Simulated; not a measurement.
Consider the ligand exchange at the Si–O bond: `CO[SiH](F)[O][GeH3]` + HCl → `F[SiH](Cl)[O][GeH3]` + CH₃OH.

Isolated molecules relaxed with PBE0-D4/def2-TZVP; ΔE leaves out vibrations. CCSD(T)/CBS is the MP2 limit (def2-TZVPP, def2-QZVPP) plus CCSD(T) − MP2 in def2-TZVPP, frozen cores. This one scheme is used for every species. DFT in def2-TZVPP. For Ge outer-core shells are correlated without core-valence functions, which leaves a few kJ/mol of doubt a bond. Scalar relativity is left out up to krypton. One conformer a species, not always the lowest.

`CO[SiH](F)[O][GeH3]`:

Z-matrix (Å, degrees):
```
C
O 1 1.411
H 1 1.095 2 111.3
H 1 1.091 2 108.2 3 119.1
H 1 1.094 2 111.2 3 -121.5
Si 2 1.627 1 125.4 3 61.2
O 6 1.605 2 108.0 1 172.6
F 6 1.595 2 108.4 1 52.6
H 6 1.473 2 112.7 1 -64.6
Ge 7 1.786 6 133.3 2 -23.6
H 10 1.535 7 108.7 6 -45.6
H 10 1.534 7 107.9 6 75.6
H 10 1.533 7 104.8 6 -165.2
```

HCl:

Z-matrix (Å, degrees):
```
Cl
H 1 1.279
```

`F[SiH](Cl)[O][GeH3]`:

```xyz
9

F    -1.813   -1.392    0.999
Si   -0.259   -1.076    1.077
Cl   -0.040    0.386    2.491
O     0.288   -0.577   -0.341
Ge    0.334    0.961   -1.257
H     0.438   -2.294    1.506
H     0.508    0.535   -2.717
H    -0.991    1.698   -1.021
H     1.535    1.759   -0.737
```

CH₃OH:

Cartesian coordinates in Å:
```
C 0.138 -0.113 -0.308
O -0.771 0.551 0.539
H -0.205 0.043 -1.331
H 0.171 -1.194 -0.121
H 1.156 0.288 -0.225
H -0.490 0.425 1.447
```

```json
{"level": "LDA (SPW92)", "ΔE (kJ/mol)": "9.5"}
{"level": "CAM-B3LYP-D4", "ΔE (kJ/mol)": "16.1"}
{"level": "MP2/def2-TZVPP", "ΔE (kJ/mol)": "11.4"}
{"level": "SCS-MP2/def2-TZVPP", "ΔE (kJ/mol)": "13.8"}
```

(1) What does CCSD(T)/CBS give? (An estimate is asked.)

Largest T1 diagnostic among the species: 0.012.

Results:

(1) The calculation gave: +10.9 kJ/mol. The listed levels differ from it by -1.4, 5.2, 0.5, 2.9 kJ/mol.

From BLYP to BHLYP (50 % exact exchange), in def2-TZVPP and without D4, ΔE moves by +5.5 kJ/mol. Leaving LDA and LC-ωPBE aside and taking each functional with its dispersion term where it has one, the values, not all of them listed here, spread over 14.0 kJ/mol, from PBE-D4 to CAM-B3LYP-D4. LDA lies +8.9 kJ/mol from PBE without D4.

CCSD(T)/CBS has its own doubt, a few kJ/mol and more with outer-core shells, so smaller differences from it don't rank the levels.

Wall-clock times of runs on species here (2 to 13 atoms): PBE-D4/def2-TZVPP single point (4 runs), 0.25 to 4.8 s each on 2 to 4 threads, plus one NVIDIA H100 GPU for one of the runs; CAM-B3LYP-D4/def2-TZVPP single point (4 runs), 0.25 to 4.8 s each on 2 to 4 threads, plus one NVIDIA H100 GPU for one of the runs; PBE0-D4/def2-TZVP relaxation (4 runs), 0.65 to 32 s each on 2 to 4 threads, plus one NVIDIA H100 GPU for one of the runs; PBE0-D4/def2-TZVP vibrational analysis (4 runs), 1.5 s to 2.3 min each on 2 to 4 threads, plus one NVIDIA H100 GPU for one of the runs. The processor was Arm Neoverse V2 (where recorded). Some hosts and some GPUs were shared, and the program was a development build.
